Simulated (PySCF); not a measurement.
An unknown gives this computed stick spectrum. Level of theory: TDDFT B3LYP/def2-SVPD, vertical, gas phase, core orbitals frozen in the response (PySCF). Geometries: PBE0-D3(BJ)/def2-SVP, one conformer each.

```json
{"state": "S1", "ν̃ (cm⁻¹)": "57020", "f": "0.013", "main configurations (H = HOMO, L = LUMO)": "H→L (94%)"}
{"state": "S2", "ν̃ (cm⁻¹)": "57920", "f": "0.0064", "main configurations (H = HOMO, L = LUMO)": "H-1→L (89%)"}
{"state": "S3", "ν̃ (cm⁻¹)": "59690", "f": "0.032", "main configurations (H = HOMO, L = LUMO)": "H→L+1 (93%)"}
{"state": "S4", "ν̃ (cm⁻¹)": "60360", "f": "0.013", "main configurations (H = HOMO, L = LUMO)": "H-2→L (92%)"}
{"state": "S5", "ν̃ (cm⁻¹)": "61220", "f": "0.0017", "main configurations (H = HOMO, L = LUMO)": "H-1→L+1 (88%)"}
{"state": "S6", "ν̃ (cm⁻¹)": "62010", "f": "0.013", "main configurations (H = HOMO, L = LUMO)": "H-2→L+1 (95%)"}
{"state": "S7", "ν̃ (cm⁻¹)": "63280", "f": "0.0080", "main configurations (H = HOMO, L = LUMO)": "H-3→L (88%)"}
{"state": "S8", "ν̃ (cm⁻¹)": "64320", "f": "0.062", "main configurations (H = HOMO, L = LUMO)": "H→L+2 (62%), H→L+3 (18%), H-3→L+1 (14%)"}
{"state": "S9", "ν̃ (cm⁻¹)": "64790", "f": "0.027", "main configurations (H = HOMO, L = LUMO)": "H-3→L+1 (30%), H→L+3 (30%), H→L+2 (26%)"}
{"state": "S10", "ν̃ (cm⁻¹)": "65170", "f": "0.0031", "main configurations (H = HOMO, L = LUMO)": "H-3→L+1 (45%), H→L+3 (42%)"}
```

Orbital energies (eV): HOMO-3 -9.17, HOMO-2 -8.84, HOMO-1 -8.68, HOMO -8.51, LUMO -0.44, LUMO+1 -0.24, LUMO+2 0.27.

Question: Which candidate is it? All have the formula CH9ClSi3.
A. `[SiH3][SiH2][SiH2]CCl`
B. `C[SiH2][SiH2][SiH2]Cl`
C. `[SiH3]C([SiH3])([SiH3])Cl`
D. `[SiH3]C([SiH3])[SiH2]Cl`

Answer: D. Its S1, at 7.07 eV, is the highest among the candidates; the nearest of the others has S1 at 6.34 eV. S1 is HOMO→LUMO (94%). Löwdin shares by element: HOMO chlorine 36%, carbon 23%, silicon 19% or more (atoms not listed hold the other 21%); LUMO silicon 35% or more, chlorine 20%, hydrogen 8% or more (atoms not listed hold the other 36%). At the same level the other candidates give, for their lowest levels:
- `[SiH3][SiH2][SiH2]CCl`: 6.34 eV (f 0.076); 6.40 eV (f 0.081); 6.68 eV (f 0.005); 6.80 eV (f 0.012); 6.82 eV (f 0.006); T1 5.68 eV; HOMO -7.79, LUMO -0.66 eV
- `C[SiH2][SiH2][SiH2]Cl`: 5.85 eV (f 0.024); 6.33 eV (f 0.043); 6.50 eV (f 0.032); 6.66 eV (f 0.065); 6.77 eV (f 0.009); T1 5.31 eV; HOMO -7.65, LUMO -0.88 eV
- `[SiH3]C([SiH3])([SiH3])Cl`: 5.91 eV (f 0.014 summed over 2 states); 6.81 eV (f 0.005 summed over 2 states); 7.26 eV (f 0.000); 7.33 eV (f 0.002); 7.34 eV (f 0.013 summed over 2 states); T1 5.29 eV; HOMO -8.01, LUMO -0.93 eV

Conformer computed: `[SiH3:1][CH:2]([SiH3:3])[SiH2:4][Cl:5]`: Si1–C2–Si4–Cl5 38°.
Triplets come from the Tamm–Dancoff approximation.

Run times: 4 timed runs behind this (TDDFT B3LYP/def2-SVPD; inputs of 14 atoms) took 53 s to 5.5 min of wall time each, on one thread of various Arm Neoverse processors. The hosts were shared, so the times are rough.
